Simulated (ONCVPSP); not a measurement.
**protactinium (Pa), ONCV: configuration errors across variants**

| Quantity | Value |
| --- | --- |
| Element | protactinium (Pa) |
| Generator | ONCVPSP 4.0.1 |
| Type | optimised norm-conserving Vanderbilt (ONCV) |
| Functional | LDA (Perdew-Wang 92) |
| Relativity | scalar-relativistic |
| Frozen core | [Xe] 4f14 5d10 |
| Valence charge | 13 |
| Reference configuration | 5f2 6s2 6p6 6d1 7s2 |
| Partial waves | 6s+7s: rc 2.65 bohr, ncon 3, nbas 6, qcut 5 1/bohr, 2 projectors; 6p: rc 2.20 bohr, ncon 4, nbas 8, qcut 3.6 1/bohr, 2 projectors, debl 3.6 Ha; 6d: rc 4.00 bohr, ncon 4, nbas 9, qcut 3.2 1/bohr, 2 projectors, debl 1.8 Ha; 5f: rc 1.85 bohr, ncon 4, nbas 9, qcut 7.6 1/bohr, local |
| Local potential | the f channel |
| Core correction | Teter function, fcfact 1.75, rcfact 1.15 |

All-electron excitation energies from the reference (eV): (1) 5f2 6s2 6p6 6d1 7s1 6.800; (2) 5f2 6s2 6p6 6d1 7s0 18.911; (3) 5f2 6s2 6p5 6d1 7s2 26.836.

2 further variants failed, have other tests or too few solved ones, and are left out.

A true bound ghost makes a file unfit for plane-wave use even where its test errors are small: the radial tests pick states by their node count and pass the ghost by.

Errors AE − PS in meV (a dash: test not solved or not reliable):

```
    change   (1)  (2)  (3)  bound ghosts  GHOST(+) flags above zero
      base  -4.1  -14  -42             s                       p, d
p: rc 1.86  -4.1  -14  -33             s                       p, d
p: rc 2.12  -4.1  -14  -40             s                       p, d
p: rc 2.24  -4.1  -14  -44             s                       p, d
p: rc 2.68  -4.1  -14  -60             s                       p, d
p: rc 2.78  -4.1  -14  -63             s                       p, d
p: rc 3.02  -4.1  -14  -68             s                       p, d
p: rc 3.26  -4.1  -14  -67             s                       p, d
```

**Question.** Give the same row for: p: rc 2.5.

**Answer.** -4.1, -14, -54; bound ghosts: s; GHOST(+) flags above zero: p, d.

Run times: 9 timed runs behind this took 5.8 to 6.5 s of wall time each (median 6.1 s), on one thread (processor not recorded).
